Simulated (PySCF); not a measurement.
The aim was a calculation of Cl2 (SMILES ClCl), singlet, at a GFN2-xTB geometry with B3LYP/6-31G** run with PySCF.

The PySCF input:
```python
from pyscf import gto, scf, dft

mol = gto.M(
    atom='''
Cl   -0.00000000   -0.00000000   -1.90564886
Cl    0.00000000    0.00000000    1.90564886
''',
    basis='6-31g**',
    verbose=3,
)

mf = dft.RKS(mol)
mf.xc = 'b3lyp'
mf.kernel()
```

The log (banner, timings and long lists left out):

```
converged SCF energy = -920.217099808561
```

Q: Find the mistake and give the fix.

A: Coordinates in bohr were typed where the program reads ångström. The run ends without an error, but with the wrong result: -920.21710 Eh against -920.34268 Eh for the correct input (78.8 kcal/mol). Signs: nuclear repulsion 40.13 Eh in place of 75.83 Eh. Mend: convert the coordinates to ångström or declare the unit.
```diff
     atom='''
-Cl   -0.00000000   -0.00000000   -1.90564886
-Cl    0.00000000    0.00000000    1.90564886
+Cl   -0.00000000   -0.00000000   -1.00842595
+Cl    0.00000000    0.00000000    1.00842595
 ''',
```
